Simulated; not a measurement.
Reactions of H$_{8}$N$_{2}$OSi$_{2}$, SMILES `N[SiH2]N[SiH2]O`.

Calculated with an electronic-structure code (gas phase, PBE0-D4/def2-TZVP geometries, no zero-point term in ΔE). CBS: MP2 limit from def2 TZ/QZ plus the TZ coupled-cluster correction, frozen cores. This one scheme is used for every species. DFT in def2-TZVPP. For Ge outer-core shells are correlated without core-valence functions, which leaves a few kJ/mol of doubt a bond. Scalar relativity is left out up to krypton. One conformer a species, not always the lowest.

```csv
reaction,PBE0-D4 (kJ/mol),CCSD(T)/CBS(def2) (kJ/mol)
`N[SiH2]N[SiH2]O` → `N[Si](N)(O)[SiH3]`,38,54
`N[SiH2]N[SiH2]O` + H₂ → `O[SiH2]N[SiH3]` + NH₃,40,44
`N[SiH2]N[SiH2]O` → `N[SiH2]N` + `O[SiH]`,265,262
`N[SiH2]N[SiH2]O` + `[CH3][GeH2][CH3]` → `O[SiH2]N[SiH3]` + `[CH3][GeH2][CH2]N`,155,160
`N[SiH2]N[SiH2]O` + `C[SiH3]` → `C[SiH2][SiH2]O` + `N[SiH2]N`,75,89
`N[SiH2]N[SiH2]O` + CH₃OH → `CO[SiH2]N[SiH2]O` + NH₃,-44,-47
`N[SiH2]N[SiH2]O` + `O[SiH](Cl)Cl` → `O[SiH2]O[SiH](Cl)Cl` + `N[SiH2]N`,-48,-53
`N[SiH2]N[SiH2]O` + `OBF` → `O[SiH2]OBF` + `N[SiH2]N`,-26,-30
`N[SiH2]N[SiH2]O` + `[CH3][AlH][OH]` → `[CH3][AlH][O][SiH2]O` + `N[SiH2]N`,-53,-57
`N[SiH2]N[SiH2]O` + `[AlH3]` → `O[SiH2]N[SiH2][AlH2]` + NH₃,54,67
```

Largest T1 diagnostic: 0.016, for `O[SiH]`.

Wall times of runs on species here: PBE0-D4/def2-TZVP vibrational analysis (13 runs), 0.15 s to 4.2 min each. They ran on 2 to 4 threads of various AMD EPYC and Arm Neoverse processors (where recorded). Some shared hosts; development build.
